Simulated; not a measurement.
All-electron atom: the oxygen ion O3+ in [He] 2s2 3p1 (not the ground configuration).

Method: Dirac Kohn-Sham, LDA (Slater exchange, Perdew-Wang correlation), spin-unpolarised, spherical densities, finite nucleus; open shells fill j = l - 1/2 first; Fermi nuclear charge, rms radius 2.6991 fm; computed with a radial shooting solver on a logarithmic mesh with Libxc functionals.

Energy parts (Ry):
total: -137.89557
kinetic: 137.66926
electron-nucleus: -301.91989
Hartree: 37.76568
exchange-correlation: -11.41062

Orbitals (lengths in bohr, moments of r in powers of bohr; <r^-3> diverges for s and p1/2; r(max) is where P^2 peaks):
| orbital | occ. | eigenvalue (Ry) | <r^-3> | <r^4> | r(max) |
|---|---|---|---|---|---|
| 1s1/2 | 2 | -44.30560 | - | 0.007540 | 0.1297 |
| 2s1/2 | 2 | -6.64312 | - | 1.901 | 0.7878 |
| 3p1/2 | 1 | -1.88480 | - | 86.53 | 2.363 |
| 3p3/2 | 0 | -1.88375 | 1.880 | 86.71 | 2.365 |

The highest occupied level is 3p1/2 at -25.644 eV. The electron density at the nucleus is 326.4 e/bohr^3. Summed over all electrons, <r^2> = 9.754 bohr^2, which gives a Langevin (diamagnetic) susceptibility term of -7.72 x 10^-6 cm^3/mol.

The run behind this needed 0.03 s on one thread (processor not recorded).
